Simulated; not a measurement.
Minus the highest occupied eigenvalue (eV) across the periodic table, ions of charge +1 in their NIST ground configurations, period by period with the f blocks last; some elements are not shown. All-electron calculation, Dirac Kohn-Sham, BLYP, spin-unpolarised, spherical densities, finite nucleus; open shells fill j = l - 1/2 first; Fermi nuclear charge, rms radius of each element as measured or else 0.836 A^(1/3) + 0.57 fm. Program: a radial shooting solver on a logarithmic mesh with Libxc functionals.

Li 60.719  Be 13.639  B 19.404  C 16.999  N 20.694  O 24.432  F 28.288  Ne 32.249
Mg 11.407  Al 14.720  Si 11.538  P 14.091  S 16.593  Cl 19.213  Ar 21.896
K 24.649  Ca 8.984  Sc 9.750  Ti 10.380  V 9.040  Cr 9.863  Mn 11.942  Fe 12.406  Co 12.211  Ni 12.925  Cu 13.612  Zn 14.126  Ga 16.366  Ge 11.324  As 13.381  Se 15.058  Br 17.078  Kr 19.117
Rb 21.183  Sr 8.368  Zr 9.908  Nb 9.293  Mo 10.215  Tc 11.409  Ru 12.311  Rh 13.335  Pd 14.350  Ag 15.359  Cd 13.162  In 14.951  Sn 10.530  Sb 12.225  Te 13.116  I 14.727  Xe 16.336
Cs 17.952  Ba 7.582  Lu 10.977  Hf 10.830  Ta 10.571  W 11.806  Re 12.233  Os 13.066  Ir 13.522  Pt 13.655  Au 14.651  Hg 14.757  Tl 16.293  Pb 10.930  Bi 12.482  Po 11.735  At 13.167  Rn 14.582
Fr 15.988  Ra 7.688  Lr 11.414  Rf 9.843  Db 11.077  Sg 12.270  Bh 13.433  Hs 12.740
La 7.154  Ce 7.204  Pr 6.937  Nd 7.556  Pm 8.061  Sm 8.441  Eu 8.262  Gd 8.441  Tb 8.714  Dy 8.858  Ho 8.953  Er 9.006  Tm 9.020  Yb 8.998
Ac 9.127  Th 9.616  Pa 9.425  U 9.785  Np 8.042  Pu 8.027  Am 7.695  Cm 10.407  Bk 8.913  Cf 9.398  Es 9.515  Fm 9.631  Md 9.749  No 9.868

Time and hardware: 104 timed runs behind this needed 0.05 to 5.2 s of wall time each (median 0.18 s), on one thread (processor not recorded).
